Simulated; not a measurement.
Problem. Calculated with a radial shooting solver on a logarithmic mesh with Libxc functionals: scalar-relativistic Kohn-Sham, LDA (Slater exchange, Perdew-Wang correlation), spin-unpolarised, spherical densities, point nucleus. Each species is in its NIST ground configuration. Rank V+, Db+, Nb+, Ta+ by radius at which the density is 0.001 e/bohr^3 (bohr), largest first.

Solution. Db+ 4.50, Ta+ 4.37, Nb+ 4.09, V+ 3.68.

Timing: 8 timed runs behind this took 0.08 to 0.23 s of wall time each (median 0.15 s), on one thread (processor not recorded).
